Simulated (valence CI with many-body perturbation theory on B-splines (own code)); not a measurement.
**Forbidden lines of Fm94+**

Level of theory: relativistic CI+MBPT: four valence electrons over a frozen Dirac-Fock core [He], a basis of 11 s, 11 p, 10 d, 8 f, 5 g, 2 h functions for each j, with the one-electron correlation potential Σ1 (screened to all orders), the two-electron term Σ2, the three-electron term Σ3, Breit, model QED; selected single and double excitations, second order for the rest, scaled by the run's own slope (own B-spline code, finite nucleus).

No measured spectrum was set against this ion. As an estimate, large intervals hold to a few tenths of a per cent, small ones and those within an open d or f shell to about a per cent. Among the levels kept, up to 1000 cm⁻¹ of a level comes from second order outside the variational space, and about a tenth of that is noise between levels of different J, which matters for small intervals.

Lines 51 to 100 of 105 in falling wavelength, among levels below 32537 eV, chosen from the decays that carry over 1 % of a level's rate. Wavelengths and rates use the calculated energies. Electric multipoles are in the length gauge with retardation, E1 and E2 with the static RPA response of the core. M1 uses the relativistic operator with retardation. S is in atomic units (e²a₀⁴ for E2 and M2, e²a₀⁶ for E3), for M1 in squared Bohr magnetons. Weak lines are less certain than strong ones. Lines between different terms over intervals too small for the method are left out, as are lines whose strength nearly cancels. The highest levels of a list are the least certain.

Levels are named by their leading jj configuration (3d3/2^4 stands for four electrons in 3d with j = 3/2), which in mixed levels can hold well under half, so a name can repeat and another be missing. Letters in brackets count levels of one name in rising energy.

```tsv
λ vac (Å)	Upper	Lower	Type	A (s⁻¹)	S (a.u.)
0.5157	(2s^2 2p1/2 3p3/2) J=1	(2s^2 2p1/2^2) J=0	M1	1.09e+12	1.67e-02
0.5140	(2s^2 2p3/2 3p3/2) J=3	(2s^2 2p1/2 2p3/2) J=2	E2	4.92e+12	1.10e-06
0.5140	(2s^2 2p3/2 3p3/2) J=3	(2s^2 2p1/2 2p3/2) J=2	M1	8.40e+11	2.96e-02
0.5139	(2s^2 2p3/2 3p3/2) J=1	(2s^2 2p1/2 2p3/2) J=2	E2	1.06e+13	1.02e-06
0.5137	(2s^2 2p3/2 3p3/2) J=3	(2s^2 2p1/2 2p3/2) J=1	E2	7.42e+12	1.66e-06
0.5136	(2s^2 2p3/2 3p3/2) J=1	(2s^2 2p1/2 2p3/2) J=1	E2	1.25e+12	1.20e-07
0.5133	(2s^2 2p3/2 3d5/2) J=4	(2s 2p1/2^2 2p3/2) J=2	E2	1.37e+12	3.93e-07
0.5130	(2s^2 2p3/2 3p3/2) J=2	(2s^2 2p1/2 2p3/2) J=2	E2	7.99e+12	1.27e-06
0.5127	(2s^2 2p3/2 3p3/2) J=2	(2s^2 2p1/2 2p3/2) J=1	E2	3.68e+12	5.82e-07
0.5121	(2s^2 2p3/2 3p3/2) J=0	(2s^2 2p1/2 2p3/2) J=2	E2	1.21e+13	3.80e-07
0.5108	(2s 2p1/2^2 4p3/2) J=2	(2s 2p1/2^2 2p3/2) J=2	E2	2.84e+12	4.41e-07
0.5104	(2s^2 2p1/2 4p3/2) J=1	(2s^2 2p1/2 2p3/2) J=2	E2	1.90e+12	1.76e-07
0.5104	(2s^2 2p1/2 4p3/2) J=2	(2s^2 2p1/2 2p3/2) J=2	E2	3.16e+12	4.89e-07
0.5101	(2s^2 2p1/2 4p3/2) J=1	(2s^2 2p1/2 2p3/2) J=1	E2	1.95e+12	1.80e-07
0.5071	(2s 2p1/2^2 4f7/2) J=3	(2s 2p1/2^2 2p3/2) J=1	E2	3.13e+13	6.55e-06
0.5060	(2s 2p1/2^2 4f5/2) J=3	(2s 2p1/2^2 2p3/2) J=2	E2	1.15e+13	2.38e-06
0.5056	(2s^2 2p1/2 4f5/2) J=3	(2s^2 2p1/2 2p3/2) J=2	E2	1.16e+13	2.40e-06
0.5056	(2s 2p1/2 2p3/2 3d5/2) J=5	(2s 2p1/2^2 2p3/2) J=2	E3	2.28e+11	6.72e-08
0.5043	(2s 2p1/2^2 4f7/2) J=4	(2s 2p1/2^2 2p3/2) J=2	E2	4.47e+13	1.17e-05
0.5040	(2s 2p1/2 2p3/2 3d3/2) J=2 [a]	(2s^2 2p1/2 2p3/2) J=1	E2	2.52e+13	3.66e-06
0.5040	(2s 2p1/2 2p3/2 3d3/2) J=0 [a]	(2s^2 2p1/2 2p3/2) J=2	E2	5.16e+12	1.50e-07
0.5040	(2p1/2^2 2p3/2 3d3/2) J=2	(2s 2p1/2^2 2p3/2) J=1	E2	2.63e+13	3.82e-06
0.5039	(2s^2 2p1/2 4f7/2) J=4	(2s^2 2p1/2 2p3/2) J=2	E2	2.80e+13	7.32e-06
0.5038	(2s 2p1/2 2p3/2 3d3/2) J=3 [a]	(2s^2 2p1/2 2p3/2) J=1	E2	2.64e+13	5.36e-06
0.5037	(2p1/2^2 2p3/2 3d3/2) J=3	(2s 2p1/2^2 2p3/2) J=1	E2	4.98e+13	1.01e-05
0.5036	(2s 2p1/2^2 3d3/2) J=2	(2s^2 2p1/2^2) J=0	E2	6.31e+13	9.12e-06
0.5036	(2s^2 2p1/2 4f7/2) J=3	(2s^2 2p1/2 2p3/2) J=1	E2	5.27e+13	1.07e-05
0.5034	(2s 2p1/2 2p3/2 3d3/2) J=4	(2s^2 2p1/2 2p3/2) J=2	E2	7.78e+13	2.02e-05
0.5030	(2s^2 2p3/2 3d5/2) J=4	(2s^2 2p1/2 2p3/2) J=2	M2	5.31e+11	1.38e-07
0.5030	(2s^2 2p3/2 3d5/2) J=4	(2s^2 2p1/2 2p3/2) J=2	E3	9.43e+10	2.20e-08
0.5027	(2s^2 2p3/2 3d5/2) J=4	(2s^2 2p1/2 2p3/2) J=1	E3	1.68e+11	3.90e-08
0.5012	(2p1/2^2 2p3/2 3d3/2) J=2	(2s 2p1/2^2 2p3/2) J=2	E2	5.70e+13	8.04e-06
0.5010	(2s 2p1/2 2p3/2 3d3/2) J=2 [c]	(2s^2 2p1/2 2p3/2) J=2	E2	2.22e+13	3.13e-06
0.5010	(2p1/2^2 2p3/2 3d3/2) J=3	(2s 2p1/2^2 2p3/2) J=2	E2	3.52e+13	6.94e-06
0.5009	(2s 2p1/2 2p3/2 3d3/2) J=3 [c]	(2s^2 2p1/2 2p3/2) J=2	E2	2.15e+13	4.23e-06
0.5008	(2p1/2^2 2p3/2 3d3/2) J=1	(2s 2p1/2^2 2p3/2) J=2	E2	7.76e+13	6.55e-06
0.5007	(2s 2p1/2 2p3/2 3d3/2) J=2 [c]	(2s^2 2p1/2 2p3/2) J=1	E2	2.48e+13	3.49e-06
0.5006	(2p1/2^2 2p3/2 3d3/2) J=0	(2s 2p1/2^2 2p3/2) J=2	E2	8.54e+13	2.40e-06
0.5005	(2s 2p1/2 2p3/2 3d3/2) J=1 [c]	(2s^2 2p1/2 2p3/2) J=1	E2	5.14e+13	4.32e-06
0.4964	(2s 2p1/2 2p3/2 3d5/2) J=4 [a]	(2s^2 2p1/2 2p3/2) J=2	E2	3.39e+12	8.22e-07
0.4955	(2p1/2^2 2p3/2 3d5/2) J=2	(2s 2p1/2^2 2p3/2) J=1	E2	5.76e+13	7.68e-06
0.4954	(2s 2p1/2 2p3/2 3d5/2) J=2 [a]	(2s^2 2p1/2 2p3/2) J=1	E2	5.99e+13	7.98e-06
0.4949	(2s 2p1/2 2p3/2 3d5/2) J=3 [b]	(2s^2 2p1/2 2p3/2) J=2	E2	5.27e+13	9.77e-06
0.4949	(2s 2p1/2^2 3d5/2) J=2	(2s^2 2p1/2^2) J=0	E2	1.09e+14	1.44e-05
0.4948	(2s 2p1/2 2p3/2 3d5/2) J=1 [a]	(2s^2 2p1/2 2p3/2) J=1	E2	9.15e+13	7.27e-06
0.4946	(2p1/2^2 2p3/2 3d5/2) J=1	(2s 2p1/2^2 2p3/2) J=1	E2	7.76e+13	6.15e-06
0.4946	(2s 2p1/2 2p3/2 3d5/2) J=2 [b]	(2s^2 2p1/2 2p3/2) J=2	E2	9.37e+13	1.24e-05
0.4943	(2s 2p1/2 2p3/2 3d5/2) J=1 [b]	(2s^2 2p1/2 2p3/2) J=2	E2	8.89e+13	7.03e-06
0.4940	(2s 2p1/2 2p3/2 3d5/2) J=0	(2s^2 2p1/2 2p3/2) J=2	E2	1.08e+14	2.83e-06
0.4932	(2p1/2^2 2p3/2 3d5/2) J=4	(2s 2p1/2^2 2p3/2) J=2	E2	8.33e+13	1.95e-05
```

The calculation behind this took 94 s of wall time on one thread of AMD EPYC 7R43 (Zen 3). The host was shared with other jobs.
